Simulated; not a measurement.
Reaction (redistribution): `C[SiH2][Zn][F]` + `C[CH2][Ge][NH2]` → `C[SiH2][Zn][NH2]` + `C[CH2][Ge][F]`

Isolated molecules relaxed with PBE0-D4/def2-TZVP; ΔE leaves out vibrations. CBS: MP2 limit from def2 TZ/QZ plus the TZ coupled-cluster correction, frozen cores. For Ge outer-core shells are correlated without core-valence functions, which leaves a few kJ/mol of doubt a bond. Scalar relativity is left out up to krypton. Each species was taken in one conformer, which may not be the lowest.

`C[SiH2][Zn][F]`:

Cartesian coordinates in Å:
```
C 1.208 -0.214 -0.672
Si -0.269 -0.554 0.439
Zn -1.774 1.238 0.541
F -2.903 2.592 0.613
H 1.776 0.648 -0.316
H 1.875 -1.079 -0.685
H 0.891 -0.012 -1.697
H 0.197 -0.859 1.822
H -1.001 -1.759 -0.046
```

`C[CH2][Ge][NH2]`:

Z-matrix (Å, degrees):
```
C
C 1 1.528
H 1 1.094 2 111.5
H 1 1.094 2 112.0 3 120.3
H 1 1.095 2 111.7 3 -119.8
Ge 2 2.010 1 110.0 3 63.2
H 2 1.095 1 110.8 3 -58.8
H 2 1.094 1 110.0 3 -177.1
N 6 1.819 2 95.7 1 -88.8
H 9 1.009 6 125.3 2 -2.8
H 9 1.007 6 122.4 2 176.7
```

`C[SiH2][Zn][NH2]`:

```xyz
11

C     1.532   -0.336    1.431
Si    0.573   -1.052   -0.024
Zn   -1.060    0.399   -0.899
N    -2.342    1.456   -1.651
H     2.058    0.576    1.142
H     0.861   -0.089    2.257
H     2.271   -1.053    1.796
H    -0.070   -2.330    0.410
H     1.543   -1.432   -1.096
H    -3.259    1.547   -1.240
H    -2.107    2.314   -2.126
```

`C[CH2][Ge][F]`:

Z-matrix (Å, degrees):
```
C
C 1 1.521
H 1 1.091 2 111.2
H 1 1.094 2 111.7 3 120.8
H 1 1.093 2 111.4 3 -119.2
Ge 2 1.991 1 117.6 3 53.1
H 2 1.103 1 110.7 3 -64.8
H 2 1.097 1 112.1 3 178.6
F 6 1.768 2 96.7 1 -25.7
```

```csv
species,CCSD(T)/CBS(def2) energy (Eh)
`C[SiH2][Zn][F]`,-2208.36076
`C[CH2][Ge][NH2]`,-2211.13801
`C[SiH2][Zn][NH2]`,-2164.44585
`C[CH2][Ge][F]`,-2255.03793
```

Task: Work out ΔE.

Result: ΔE = (-2164.44585) + (-2255.03793) − (-2208.36076) − (-2211.13801) = 0.01499 Eh = +39.4 kJ/mol.

Largest T1 diagnostic among the species: 0.015.

At CCSD(T), def2-SVP lies +6.5 kJ/mol from the extrapolated value and def2-TZVPP −4.1 kJ/mol. Leaving LDA and LC-ωPBE aside and taking each functional with its dispersion term where it has one, the values, not all of them listed here, spread over 5.5 kJ/mol, from ωB97M-V to revPBE-D4.

Wall times of runs on species here (9 to 11 atoms): revPBE-D4/def2-TZVPP single point (4 runs), 0.7 to 4.2 s each; LC-wPBE/def2-TZVPP single point (4 runs), 0.9 to 6 s each; CCSD(T)/def2-SVP single point (2 runs), 3.7 to 4.9 s each; B97M-V/def2-TZVPP single point (4 runs), 2.6 to 15 s each; PBE0-D4/def2-TZVP relaxation (4 runs), 5 s to 2.9 min each; PBE0-D4/def2-TZVP vibrational analysis (4 runs), 39 s to 4.9 min each. They ran on 4 threads of various AMD EPYC, Arm Neoverse and Intel Xeon processors. The hosts were shared, and the program was a development build.
